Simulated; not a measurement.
Reactions of CH4BNS, SMILES `NB1CS1`.

Calculated with an electronic-structure code (gas phase, PBE0-D4/def2-TZVP geometries, no zero-point term in ΔE). CCSD(T)/CBS adds triple-zeta CCSD(T) − MP2 to the extrapolated MP2 energy (def2 sets, frozen cores). This one scheme is used for every species, atoms too. Open shells (•) are unrestricted, without spin–orbit coupling. Spin–orbit coupling would lower the free atoms: a little for B, C, S. def2 core potentials past Kr. For Ga, Ge, Te outer-core shells are correlated without core-valence functions, so the limit isn't a true one: a few kJ/mol of doubt a bond, and 10 to 20 or more in all where bonds break to atoms. Scalar relativity is left out up to krypton. One conformer a species, not always the lowest.

```csv
reaction,HF/CBS(def2) (kJ/mol),CCSD/CBS(def2) (kJ/mol),MP2/CBS(def2) (kJ/mol),CCSD(T)/CBS(def2) (kJ/mol)
`NB1CS1` + `CCNCN` → `CB1CS1` + `NCNCN`,116,114,117,113
`NB1CS1` + `C[SiH](O)O` → `OB1CS1` + `C[SiH](N)O`,51,49,50,48
`NB1CS1` + H₂Te → `[TeH]B1CS1` + NH₃,68,43,29,38
`NB1CS1` + `S=[CH][GeH3]` → `B1CS1` + `[NH2][GeH2][CH]=S`,105,101,100,100
`NB1CS1` + `[NH2][GaH2]` → `[GaH2][NH]B1CS1` + NH₃,0,-2,-4,-3
`NB1CS1` + `CNC[TeH]` → `[TeH]B1CS1` + `CNCN`,74,68,66,65
`NB1CS1` + HCl → `ClB1CS1` + NH₃,39,32,26,29
`NB1CS1` + `[CH3][GaH][CH2]F` → `[CH3][GaH][B]1CS1` + `NCF`,102,97,99,94
`NB1CS1` → B• + C• + 4 H• + N• + S•,2197,3012,3141,3069
`NB1CS1` + H₂O → `OB1CS1` + NH₃,-6,1,3,0
```

Largest T1 diagnostic: 0.016, for `B1CS1`.

Wall times of runs on species here (2 to 15 atoms): PBE0-D4/def2-TZVP relaxation (23 runs), 0.65 to 96 s each on 2 to 4 threads, plus one NVIDIA H100 GPU for one of the runs; PBE0-D4/def2-TZVP vibrational analysis (20 runs), 0.8 s to 3.4 min each on 2 to 4 threads, plus one NVIDIA H100 GPU for one of the runs. They ran on various AMD EPYC, Arm Neoverse and Intel Xeon processors (where recorded). Some hosts and some GPUs were shared with other jobs. The program was a development build.
